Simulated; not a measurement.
Values are calculated unless marked as measured or tabulated.
Yb4+, 66 electrons, occupied as [Kr] 4d10 4f12 5s1.75 5p6 5d0.25 (fractional occupations, a model configuration). Code: a radial shooting solver on a logarithmic mesh with Libxc functionals. Model: Dirac Kohn-Sham, Wu-Cohen GGA, spin-unpolarised, spherical densities, finite nucleus; open shells fill j = l - 1/2 first; Fermi nuclear charge, rms radius 5.3108 fm.

Normalised radial functions P(r) = r R(r) (large component), r in bohr:

```
   r/bohr * 5p3/2, o 4f5/2 (the largest magnitude, 1.18, reaches the edge; | marks zero, & curves that meet)
 0.003472                             &
 0.005348                             &
 0.008237                             o*
  0.01269                             o *
  0.01954                             o  *
  0.02986                             o    *
    0.046                             o     *
  0.07085                             |o *
   0.1091                         *   |   o
   0.1681                     *       |         o
   0.2569                             |*                 o
   0.3957                             |           *              o
   0.6095                             | *                       o
   0.9388          *                  |                 o
    1.446        *                    |       o
     2.21                    *        | o
    3.404                            *o
    5.243                             &
```

5p3/2: eigenvalue -72.213 eV, 3 radial nodes at r = 0.0869, 0.252, 0.631 bohr, <r> = 1.36 bohr, 90 % of the charge inside 1.98 bohr. 4f5/2: eigenvalue -58.930 eV, 0 radial nodes, <r> = 0.690 bohr, 90 % of the charge inside 1.16 bohr.

Run time: the calculation behind this needed 0.15 s of wall time on one thread of Arm Neoverse V2. The host was shared, so the time is rough.
